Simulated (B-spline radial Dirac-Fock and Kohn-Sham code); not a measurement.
**Photoelectron lines of F⁻ at 200 eV**

System: the F⁻ ion in the configuration [He] 2s2 2p6, inside a Watson sphere of charge +1 and radius 1.33 Å (a model of the Madelung potential; inside it an electron's potential energy is lowered by 10.8 eV).

Input file task.json (cfg lists n, l and occupation; rrms is the nuclear radius in fm):

```json
{"items": [{
  "Z": 9,
  "q": -1,
  "cfg": [[1, 0, 2], [2, 0, 2], [2, 1, 6]],
  "A": 19,
  "rrms": 2.8976,
  "watson": [1, 1.33],
  "do": ["binding", "quiet", "photo"],
  "hv": [100, 159.0, 178.0, 200, 215.0, 400, 796.0, 1290.0, 1486.9, 2820.0, 4920.0, 5414.7, 7750.0, 9251.7, 12000, 15000]
}]}
```

Command: `python xray_run.py task.json out`

Calculated with a radial finite-basis atomic code, using independent-particle photoionisation in a Dirac-Hartree-Slater potential with a Latter tail, all multipoles, thresholds from Dirac-Fock ΔSCF. The asymmetry parameter β is from the dipole term alone. Kinetic energies are from the vacuum level.

The last column is dσ/dΩ = σ/(4π) · [1 + β P₂(cos θ)] at θ = 90° from the polarisation vector of linearly polarised light.

```csv
subshell,electrons,binding (eV),kinetic (eV),σ (kb),β,dσ/dΩ (kb/sr)
2s,2,35.62,164.4,229,2.00,≈ 0
2p1/2,2,11.62,188.4,134,1.44,2.99
2p3/2,4,11.57,188.4,267,1.44,5.93
```

Branching ratios of the spin-orbit partners (statistical value in brackets): 2p 1.99 (2.00).
